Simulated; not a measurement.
Basis sets compared for fac-MoBr3(py)3 (C15H15Br3MoN3). Charge 0, multiplicity 4. Geometry PBE-D4/def2-SVP. The program on 4 threads of AMD EPYC 7R13 on a shared host and a share (37 GiB) of an NVIDIA H100 80GB HBM3; times are rough, and most runs start from earlier orbitals.

```tsv
atom	x (Å)	y (Å)	z (Å)
Br1	1.382	0.788	3.462
Br2	3.356	1.802	0.467
Br3	0.182	3.580	1.300
C4	1.040	2.550	-1.800
C5	0.849	2.791	-3.164
C6	0.121	1.873	-3.934
C7	-0.399	0.737	-3.294
C8	-0.168	0.568	-1.927
C9	-1.509	-0.383	2.173
C10	-2.835	-0.776	2.371
C11	-3.855	-0.144	1.643
C12	-3.498	0.876	0.748
C13	-2.152	1.219	0.604
C14	2.699	-1.399	1.130
C15	3.089	-2.740	1.080
C16	2.183	-3.709	0.626
C17	0.903	-3.285	0.240
C18	0.589	-1.926	0.315
Mo19	0.943	1.181	0.998
N20	0.542	1.446	-1.179
N21	-1.159	0.591	1.290
N22	1.464	-0.981	0.741
H23	1.605	3.243	-1.162
H24	1.277	3.700	-3.609
H25	-0.041	2.039	-5.010
H26	-0.982	-0.017	-3.842
H27	-0.571	-0.310	-1.404
H28	-0.679	-0.819	2.750
H29	-3.057	-1.565	3.103
H30	-4.908	-0.432	1.780
H31	-4.256	1.422	0.168
H32	-1.834	2.043	-0.051
H33	3.383	-0.608	1.472
H34	4.104	-3.011	1.404
H35	2.465	-4.771	0.579
H36	0.142	-3.996	-0.114
H37	-0.418	-1.579	0.046
```

In the def2 sets Mo takes a core potential; there is no spin–orbit coupling. Single mean-field runs in def2-SVP, def2-TZVP are fitted with def2-universal-jkfit. Another isomer (quartet) lies 0.52 eV lower at PBE0-D4/def2-TZVP; other spin states weren't run for this one.

Binding counts from free atoms (Br doublet, C triplet, Mo septet, N quartet, H doublet) in the same basis, without a counterpoise term.

| level | functions | energy (Eh) | HOMO (eV) | LUMO (eV) | binding per atom (eV) | wall time |
| --- | --- | --- | --- | --- | --- | --- |
| PBE-D4/def2-SVP | 454 | -8532.2926 | -4.08 | -3.21 | 5.02 | 6.5 s |
| PBE0-D4/def2-SVP | 454 | -8532.5731 | -5.31 | -2.38 | 4.88 | 8 s |

(1) Estimate the rows for PBE-D4/def2-TZVP (with forces), PBE0-D4/def2-TZVP.

Results:

(1) 
| level | functions | energy (Eh) | HOMO (eV) | LUMO (eV) | binding per atom (eV) | wall time |
| --- | --- | --- | --- | --- | --- | --- |
| PBE-D4/def2-TZVP (with forces) | 832 | -8534.0338 | -4.23 | -3.33 | 4.94 | 8.5 s |
| PBE0-D4/def2-TZVP | 832 | -8534.3063 | -5.43 | -2.46 | 4.81 | 12 s |
